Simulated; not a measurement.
Polarisability of the protactinium ion Pa2+, [Rn] 5f2 6d1, at imaginary frequency. Calculated with a radial shooting solver on a logarithmic mesh with Libxc functionals: scalar-relativistic Kohn-Sham, LDA (Slater exchange, VWN5 correlation), spin-polarised, spherical densities, finite nucleus; open shells are filled with parallel spins first (spin-orbit coupling, left out, can overturn this in heavy ions); Fermi nuclear charge, rms radius 5.6995 fm. Response by self-consistent Sternheimer equations with the Hartree and adiabatic LDA kernel, the relativistic mass of each level held fixed and spin-orbit coupling left out.

w (hartree),alpha1(iw) (bohr^3)
0.00266,23.56
0.0143,23.29
0.0360,22.25
0.0697,20.54
0.118,18.40
0.186,16.00
0.280,13.63
0.413,11.32
0.605,8.988
0.892,6.619
1.35,4.379
2.12,2.541
3.59,1.254
6.94,0.4727
17.5,0.1081

Static values: alpha1 = 23.57 bohr^3 (3.492 angstrom^3; uncoupled 38.58). C6 = 172.3, triple-dipole C9 = 2370 atomic units. One-pole (London) frequency 4 C6 / (3 alpha1^2) = 0.414 hartree, against 0.538 for minus the highest occupied eigenvalue.

Time and hardware: the run behind this took 2.4 s of wall time on one thread (processor not recorded).
